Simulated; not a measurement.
The numbers below are computed, except where a source is named.
Cf I, 98 electrons, occupied as [Rn] 5f10 6d0.5 7s1.5 (fractional occupations, a model configuration). Level of theory: scalar-relativistic Kohn-Sham, PBE, spin-polarised, spherical densities, finite nucleus; open shells are filled with parallel spins first (spin-orbit coupling, left out, can overturn this in heavy ions); Fermi nuclear charge, rms radius 5.84 fm (estimated from 0.836 A^(1/3) + 0.57 fm) (a radial shooting solver on a logarithmic mesh with Libxc functionals).

X-ray form factor f0, the Fourier transform of the density (f0(0) = 98):

sin(theta)/lambda (1/angstrom),f0 (electrons)
0.05,96.431
0.1,92.733
0.15,88.206
0.2,83.405
0.25,78.594
0.3,73.975
0.4,65.774
0.5,59.046
0.6,53.493
0.8,44.786
1,38.264
1.25,32.022
1.5,26.998
2,19.534

The run behind this took 0.38 s (wall time) on one thread (processor not recorded).
